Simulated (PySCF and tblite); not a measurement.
Electronic barriers of bond rotations, on GFN2-xTB stationary points: by GFN2-xTB itself (tblite) and by BP86/pcSseg-1 + D3(BJ) single points (PySCF). Paths on which the two differ by 5 kcal/mol or more were left out, since the structures then suit only one of them.

```
                                                     molecule                                                                           motion  GFN2-xTB (kcal/mol)  DFT (kcal/mol)
          [CH3:1][CH:2]([CH3:3])[C:4]([CH3:5])([CH3:6])[Cl:7]  rotation about the C2–C4 bond (torsion C1–C2–C4–C5 from -53° to -180°, falling)                  4.8             7.0
            [O:1]=[CH:2][c:3]1[cH:4][cH:5][cH:6][cH:7][cH:8]1     rotation about the C3–C2 bond (torsion C4–C3–C2–O1 from -180° to 0°, rising)                  5.6            10.2
     [CH3:1][c:2]1[cH:3][cH:4][c:5]([OH:6])[cH:7][c:8]1[OH:9]       rotation about the C5–O6 bond (torsion C4–C5–O6–H from 0° to 180°, rising)                  5.7             4.3
[CH:1]#[C:2]/[CH:3]=[CH:4]/[C:5]([CH3:6])=[CH:7]/[C:8]#[CH:9]      rotation about the C4–C5 bond (torsion C3–C4–C5–C6 from 0° to 180°, rising)                  6.1               ?
            [CH3:1][C:2](=[O:3])/[CH:4]=[C:5](\[CH3:6])[SH:7]   rotation about the C2–C4 bond (torsion C1–C2–C4–C5 from -180° to -28°, rising)                  6.6             9.0
           [CH3:1][C:2](=[O:3])[c:4]1[cH:5][cH:6][cH:7][o:8]1     rotation about the C4–C2 bond (torsion C5–C4–C2–C1 from -180° to 0°, rising)                  7.8            11.6
           [O:1]=[CH:2][NH:3]/[CH:4]=[CH:5]/[O:6][CH:7]=[O:8]     rotation about the C4–N3 bond (torsion C5–C4–N3–C2 from -180° to 0°, rising)                  8.1             6.9
                         [CH3:1][S:2][CH2:3][S:4][S:5][CH3:6]     rotation about the S4–S5 bond (torsion C3–S4–S5–C6 from -89° to 88°, rising)                  8.9            10.3
```

**Question.** Fit a straight line to the complete rows and predict the DFT barrier of C#C/C=C/C(C)=C/C#C.

**Answer.** DFT = 3.41 + 0.7453·GFN2 (7 points, rms 2.1 kcal/mol, correlation 0.446). At 6.1 this gives 8.0 kcal/mol; the calculation itself gave 9.1 kcal/mol, so the fit is off by 1.1. The points scatter widely, so the line says little.

For scale, the study of C#C/C=C/C(C)=C/C#C took 2 min on 1 thread of Arm Neoverse V2, on a host shared with other jobs (rough), peak memory 0.74 GiB, launched as `OMP_NUM_THREADS=1 python ens_run.py task.json out`.
